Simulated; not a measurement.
Consider the substitution at a C–N bond: N-methylpyrrolidone + `C=N[SiH2]N` → `C=N[SiH2]NC` + `O=C1CCCN1`.

Program: an electronic-structure code. Geometries: PBE0-D4/def2-TZVP. ΔE: electronic, gas phase. CBS: MP2 limit from def2 TZ/QZ plus the TZ coupled-cluster correction, frozen cores. DFT in def2-TZVPP. B3LYP here is the variant with VWN-RPA as its local correlation; programs differ in this. Each species was taken in one conformer, which may not be the lowest.

`CN1CCCC1=O`:

Z-matrix (Å, degrees):
```
C
N 1 1.432
H 1 1.096 2 111.3
H 1 1.094 2 111.0 3 -120.8
H 1 1.090 2 107.8 3 119.5
C 2 1.442 1 122.4 3 57.8
C 2 1.361 1 122.6 3 -109.9
C 6 1.530 2 103.3 1 172.1
H 6 1.094 2 110.9 1 51.2
H 6 1.100 2 110.8 1 -67.9
O 7 1.212 2 125.6 1 -6.4
C 7 1.517 2 107.3 1 172.3
H 8 1.092 6 109.4 2 -91.1
H 8 1.090 6 112.2 2 149.4
H 12 1.089 7 110.5 2 137.4
H 12 1.095 7 107.3 2 -105.8
```

`C=N[SiH2]N`:

```xyz
10

C    -0.835   -1.771    0.408
N    -0.335   -0.701    0.839
Si   -0.211    0.753   -0.126
N     1.379    1.360   -0.269
H    -0.895   -2.659    1.050
H    -1.238   -1.899   -0.611
H    -0.711    0.479   -1.507
H    -1.036    1.769    0.570
H     1.845    1.757    0.530
H     2.037    0.911   -0.885
```

`C=N[SiH2]NC`:

Z-matrix (Å, degrees):
```
Si
N 1 1.752
N 1 1.705 2 113.6
H 1 1.495 2 108.4 3 -120.0
H 1 1.482 2 106.6 3 118.7
C 2 1.257 1 122.5 3 119.3
C 3 1.447 1 123.5 2 -70.0
H 3 1.008 1 118.0 2 83.7
H 6 1.097 2 120.7 1 -179.4
H 6 1.104 2 124.0 1 0.6
H 7 1.094 3 111.0 1 -149.9
H 7 1.093 3 109.4 1 -32.0
H 7 1.097 3 113.5 1 88.0
```

`O=C1CCCN1`:

```xyz
13

O     1.132   -1.637   -1.640
C     0.612   -0.844   -0.891
C    -0.323   -1.147    0.268
C    -0.412    0.166    1.037
C    -0.099    1.232   -0.019
N     0.741    0.510   -0.944
H    -1.286   -1.443   -0.160
H     0.049   -1.991    0.848
H     0.355    0.194    1.815
H    -1.377    0.332    1.515
H     0.420    2.095    0.403
H    -1.015    1.594   -0.505
H     1.203    0.938   -1.728
```

Task: Is it downhill or uphill in electronic energy at CCSD(T)/CBS, and by how much? (Best estimate.)

Result: the program gave: Uphill: ΔE = +7.3 kcal/mol.

Task: What do these levels give: PBE-D4, B3LYP-D4, ωB97M-V, CCSD/def2-TZVPP, SCS-MP2/def2-QZVPP, MP2/CBS(def2)? (Estimate.)

Result: Computed: PBE-D4 6.9, B3LYP-D4 6.7, ωB97M-V 6.7, CCSD/def2-TZVPP 6.9, SCS-MP2/def2-QZVPP 7.2, MP2/CBS(def2) 7.9 kcal/mol.

Largest T1 diagnostic among the species: 0.013.

In def2-TZVPP, CCSD(T) changes the Hartree–Fock value by +1.7 kcal/mol (the triples alone add +0.4 kcal/mol) and MP2 changes it by +2.3 kcal/mol.

Wall times of runs on species here (10 to 16 atoms): PBE0-D4/def2-TZVPP single point (4 runs), 2.3 to 6 s each on 2 to 4 threads, plus one NVIDIA H100 GPU for one of the runs; B97M-V/def2-TZVPP single point (3 runs), 6 to 13 s each on 2 to 4 threads, plus one NVIDIA H100 GPU for one of the runs; MP2/def2-QZVPP single point (4 runs), 11 to 53 s each on 2 to 4 threads, plus one NVIDIA H100 GPU for one of the runs; PBE0-D4/def2-TZVP vibrational analysis (3 runs), 2.3 to 3.6 min each on 2 to 4 threads, plus one NVIDIA H100 GPU for one of the runs. They ran on various AMD EPYC, Arm Neoverse and Intel Xeon processors. The hosts and some GPUs were shared with other jobs. The program was a development build.
